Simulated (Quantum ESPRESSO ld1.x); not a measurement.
The numbers below are computed, except where a source is named.
Species: Np+. Configuration: [Hg] 5f4 6p5.5 6d1 7s1.5 (fractional occupations, a model configuration).

Code: ld1.x of Quantum ESPRESSO 7.5. Model: scalar-relativistic Kohn-Sham, exchange-only LDA, spin-polarised, spherical densities, point nucleus; open shells are filled with parallel spins first.

Energy parts (hartree):
part                  energy
total             -28742.711
kinetic            34009.854
electron-nucleus  -72946.542
Hartree            10650.970
exchange            -456.992

Orbitals (lengths in bohr, moments of r in powers of bohr; <r^-3> diverges for s and p1/2; r(90%) holds 90 % of the orbital's charge):
orbital  occ.  eigenvalue (hartree)      <r>  <r^-3>  r(90%)
1s up       1              -4378.57  0.01342       -  0.0249
1s down     1              -4378.57  0.01342       -  0.0249
2s up       1              -822.316  0.05637       -  0.0881
2s down     1              -822.315  0.05637       -  0.0881
2p up       3              -680.345  0.05270   49740  0.0863
2p down     3              -680.344  0.05270   49740  0.0863
3s up       1              -208.551   0.1455       -   0.214
3s down     1              -208.536   0.1455       -   0.214
3p up       3              -169.278   0.1500   12110   0.224
3p down     3              -169.262   0.1500   12120   0.224
3d up       5              -135.859   0.1365    1333   0.211
3d down     5              -135.847   0.1365    1333   0.211
4s up       1              -53.6649   0.3147       -   0.450
4s down     1              -53.6529   0.3147       -   0.450
4p up       3              -40.8482   0.3397    3205   0.490
4p down     3              -40.8369   0.3397    3205   0.490
4d up       5              -28.1848   0.3523   321.9   0.521
4d down     5              -28.1724   0.3522   321.9   0.521
4f up       7              -14.8249   0.3475   72.26   0.538
4f down     7              -14.8080   0.3474   72.27   0.538
5s up       1              -12.2417   0.6528       -   0.921
5s down     1              -12.1855   0.6516       -   0.919
5p up       3              -8.25229   0.7363   770.1    1.05
5p down     3              -8.18026   0.7345   775.6    1.04
5d up       5              -4.12308   0.8634   63.05    1.26
5d down     5              -4.03289   0.8602   63.76    1.25
5f up       4              -0.44454    1.375   6.292    2.22
5f down     0              -0.33536    1.392   6.311    2.26
6s up       1              -2.13251    1.430       -    2.03
6s down     1              -2.01608    1.433       -    2.03
6p up       3              -1.16472    1.762   127.1    2.54
6p down   2.5              -1.05655    1.775   124.4    2.56
6d up       1              -0.32136    2.792   5.027    4.24
6d down     0              -0.24198    2.995   4.309    4.66
7s up       1              -0.36663    3.578       -    5.13
7s down   0.5              -0.30582    3.780       -    5.48

The highest occupied level is 7s down at -8.322 eV. The configuration is held as typed, so some empty levels lie below it. Spin moment in Bohr magnetons: 6. The density falls to 0.001 e/bohr^3 at r = 4.88 bohr. Summed over all electrons, <r^2> = 82.46 bohr^2, which gives a Langevin (diamagnetic) susceptibility term of -65.3 x 10^-6 cm^3/mol.

Cost: the calculation behind this took 1.1 s of wall time on one thread (processor not recorded).
